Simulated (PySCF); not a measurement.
**Electron correlation in Pa⁷⁸⁺ (protactinium, charge +78)**

[Ne] 3s2 3p1, 2P determinant. Computed with PySCF 2.14 in an uncontracted even-tempered set (16 s from 27 bohr⁻², ratio 2.5; 13 p from 35 bohr⁻², ratio 2.5; 4 d from 130 bohr⁻², ratio 2.7; 4 f from 200 bohr⁻², ratio 2.7), with scalar relativity by spin-free X2C-1e. Frozen: 1s2; 11 electrons correlated; the 18 highest virtual orbitals of each spin left out.

```csv
level,correlation energy (mhartree)
CCSD,-536.19
(T),-0.21
CCSD(T),-536.40
```

Diagnostics: T1 = 0.00014, D1 = 0.0006, largest double amplitude 0.019.

Spin-orbit coupling, absent here, splits the open shell strongly.

Cost of the coupled-cluster step: of the order of 50 core-seconds, for 11 correlated electrons.

At this charge the one-electron X2C treatment keeps the bare 1/r₁₂, with no two-electron picture change or Breit term. The effect here is smaller than on the frozen 1s shell; and a scalar Hamiltonian misses the large spin-orbit splitting of the p shells, which matters for ns² → np² pairs.
